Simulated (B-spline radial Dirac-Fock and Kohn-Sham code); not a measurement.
## X-ray lines that fill the 2p3/2 vacancy in Lr⁶⁺

System: Lr⁶⁺ in the configuration [Rn] 5f11.

Input file task.json (cfg lists n, l and occupation; rrms is the nuclear radius in fm):

```json
{"items": [{
  "Z": 103,
  "q": 6,
  "cfg": [[1, 0, 2], [2, 0, 2], [2, 1, 6], [3, 0, 2], [3, 1, 6], [3, 2, 10], [4, 0, 2], [4, 1, 6], [4, 2, 10], [4, 3, 14], [5, 0, 2], [5, 1, 6], [5, 2, 10], [5, 3, 11], [6, 0, 2], [6, 1, 6]],
  "A": 266,
  "rrms": 5.9465,
  "do": ["binding", "quiet", "decay"],
  "holes": ["K", "L1", "L2", "L3", "M1", "M2", "M3", "M4", "M5", "N1", "N2", "N3", "N4", "N5", "N6", "N7"]
}]}
```

Run with: `python xray_run.py task.json out`

Method: independent-particle rates on relativistic LDA orbitals of the hole state (multipoles up to L = 3, Coulomb Auger matrix elements, transition energies from Dirac-Fock). Computed with a B-spline atomic structure program.

```
 line  multipole  energy (eV)  width (meV)  share (%)
   Lℓ         E1      14422.1          322       5.31
L3-M2         E2      14875.3         4.33     0.0715
L3-M3         E2      16486.5         4.05     0.0668
  Lα2         E1      17178.6          451       7.45
  Lα1         E1      17477.4         3950       65.3
  Lβ6         E1      20172.1         83.6       1.38
 Lβ15         E1      21162.4         94.5       1.56
  Lβ2         E1      21240.3          881       14.5
L3-N6         E2            –         1.84     0.0305
L3-N7         E2            –         10.0      0.165
  Lβ7         E1      21838.9         23.5      0.388
L3-O4         E1      22182.5         21.1      0.348
  Lβ5         E1      22200.1          197       3.26
L3-P1         E1      22294.5         5.34     0.0882
L3-O7         E2      22355.5         1.39     0.0230
```

The listed lines hold 100.0 % of the radiative rate. A dash stands for an energy that rests on an unreliable hole state. The radiative width is 6.06 eV in the length form and 6.15 eV in the velocity form; the two differ because the transition energies are not eigenvalue differences of the potential that gave the orbitals.
